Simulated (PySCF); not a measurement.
Here is a job for PySCF.
```python
from pyscf import gto, scf, mp

mol = gto.M(
    atom='''
F    -1.125815   -0.208273    0.036278
C    -0.016225    0.506140    0.034832
F     1.136632   -0.129154   -0.059499
''',
    basis='def2-tzvpd',
    charge=0,
    spin=2,
    verbose=4,
)

mf = scf.UHF(mol)
mf.kernel()

pt = mp.MP2(mf, frozen=3)
pt.kernel()
print('E(MP2) = %.10f' % pt.e_tot)
mf.analyze()
```

Problem. Give the total energy at the level MP2/def2-TZVPD (PySCF).

Solution. -237.317018 Ha

Problem. Predict the number of basis functions from MP2/def2-TZVPD.

Solution. 117

These values belong to the state on which the SCF converged, which isn't shown to be the lowest.
